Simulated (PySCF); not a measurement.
PySCF 2.14 output of a UHF calculation on a single atom or ion in cc-pVDZ-X2C (9s8p6d4f1g, 100 functions), with scalar relativity by spin-free X2C-1e:

```
SCF conv_tol = 1e-09
number electrons alpha = 50  beta = 43
cycle= 1 E= -30384.2967449544  delta_E= 2.18e-11  |g|= 6.42e-07  |ddm|= 7.31e-06
converged SCF energy = -30384.2967449544  <S^2> = 15.761551  2S+1 = 8.0028871
```

The run itself started from symmetry-adapted Hartree-Fock orbitals and held the occupation by maximum overlap, so the iterations belong to that start.

Problem. Which element, charge and spin multiplicity is this?

Solution. Am²⁺ (americium, charge +2), multiplicity 8; the state was [Rn] 5f7, high-spin 8S determinant.

Spin-orbit coupling, which splits the p, d and f shells strongly at this Z, is absent.
